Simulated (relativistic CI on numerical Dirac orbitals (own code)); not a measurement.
## What each ingredient does to the levels of Mc³⁸⁺

Base calculation: Dirac-Coulomb-Breit CI, separate exchange-only KLI orbitals for each configuration, model QED, unscaled Slater integrals.

Configurations in the expansion (outside the closed core [Kr] 4d10 4f14): 5s²5p⁶5d⁹, 5s²5p⁶5d⁸5f, 5s²5p⁵5d¹⁰, 5s²5p⁶5d⁸6s, 5s²5p⁶5d⁸5g, 5s²5p⁵5d⁹5f, 5s5p⁶5d¹⁰, 5s²5p⁶5d⁷5f6s, 5s²5p⁶5d⁸6p, 5s²5p⁵5d⁹5g, 5s5p⁶5d⁹5f, 5s²5p⁶5d⁷6s6p, 5s²5p⁶5d⁸6d, 5s²5p⁵5d⁹6s, 5s²5p⁶5d⁷6s², 5s²5p⁶5d⁶5f6s², 5s²5p⁶5d⁶5g6s², 5s²5p⁵5d⁷5f6s². Double excitations out of closed p, d and f shells are left out; levels of such configurations are missing from the list, as are those of other unlisted configurations, and high levels can miss mixing partners.

The lowest level and the first level of each name with at least 55 % of one term (blank where a level has no safe partner in the second run):

```
              Level  Base (cm⁻¹)  Shift (cm⁻¹)
    5s²5p⁶5d⁹ ²D5/2            0             0
    5s²5p⁶5d⁹ ²D3/2       358148          -590
5s²5p⁶5d⁸5f ⁴I°15/2      1819554          +484
5s²5p⁶5d⁸5f ⁴H°13/2      1835091          +481
 5s²5p⁶5d⁸5f ⁴F°3/2      2056516          +210
5s²5p⁶5d⁸5f ⁴I°11/2      2091493          +209
5s²5p⁶5d⁸5f ²K°13/2      2109630          +208
  5s²5p⁶5d⁸6s ⁴F9/2      2143086         -8077
  5s²5p⁶5d⁸6s ²F7/2      2164391         -8072
5s²5p⁶5d⁸5f ²I°11/2      2167849          +192
5s²5p⁶5d⁸5f ⁴I°13/2      2178297           -99
5s²5p⁶5d⁸5f ²K°15/2      2198956          -100
```

At this charge energies of transitions that change n are usually good to better than 1 %, and those within a shell (Δn = 0) to a few per cent.

One thing was changed in a second run, which moved the levels as shown. Which?
A. Breit term removed
B. configuration mixing switched off
C. QED terms removed
D. valence Slater integrals scaled by 0.9

C. QED terms removed. QED shifts follow the density of s (and p1/2) electrons at the nucleus, so configurations move by their count of such electrons; where none moves, the smaller shifts of p3/2 electrons and of j = l + 1/2 against j = l − 1/2 set the pattern.

LS names give the leading component of a level, which can be under half, so a name can repeat, a term be missing and a line seem to break the LS rules.

Run times: of two timed runs behind this, the shorter needed 1.9 s of wall time and the longer 2.1 s, on one thread of Intel Xeon 6975P-C (Granite Rapids). The hosts were shared with other jobs, which can slow a run.
